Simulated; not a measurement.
Reaction (formal exchange of groups at a B–H bond): `B[Si](Cl)(Cl)Cl` + `FC1=CC(F)C1` → `FB[Si](Cl)(Cl)Cl` + `FC1=CCC1`

Program: an electronic-structure code. Geometries: PBE0-D4/def2-TZVP. ΔE: electronic, gas phase. CBS: MP2 limit from def2 TZ/QZ plus the TZ coupled-cluster correction, frozen cores. Functionals use def2-TZVPP. HSE06 is defined as in plane-wave codes. Each species was taken in one conformer, which may not be the lowest.

Q: Is it downhill or uphill in electronic energy at CCSD(T)/CBS, and by how much? (Estimate.)

A: the program gave: Downhill: ΔE = -2.13 eV.

Q: What do these levels give: revPBE-D4, CAM-B3LYP-D4, B2PLYP, r2SCAN, HSE06, MP2/def2-SVP? (Best estimate.)

A: the program gave: revPBE-D4 -2.08, CAM-B3LYP-D4 -2.10, B2PLYP -2.14, r2SCAN -2.10, HSE06 -2.09, MP2/def2-SVP -2.29 eV.

Largest T1 diagnostic among the species: 0.012.

Leaving LDA and LC-ωPBE aside and taking each functional with its dispersion term where it has one, the values, not all of them listed here, spread over 0.09 eV, from B2PLYP to ωB97X-V. LDA lies −0.04 eV from PBE without D4. In def2-TZVPP, CCSD(T) changes the Hartree–Fock value by −0.10 eV (the triples alone add −0.01 eV) and MP2 changes it by −0.18 eV.

Wall times of runs on species here (7 to 10 atoms): LC-wPBE/def2-TZVPP single point (2 runs), 1.6 to 2 s each on 4 threads; CCSD(T)/def2-TZVPP single point (4 runs), 36 s to 4.5 min each on 2 to 4 threads. They ran on Arm Neoverse V2 or Intel Xeon Platinum 8581C (where recorded). Some hosts were shared, so the times are rough. The program was a development build.
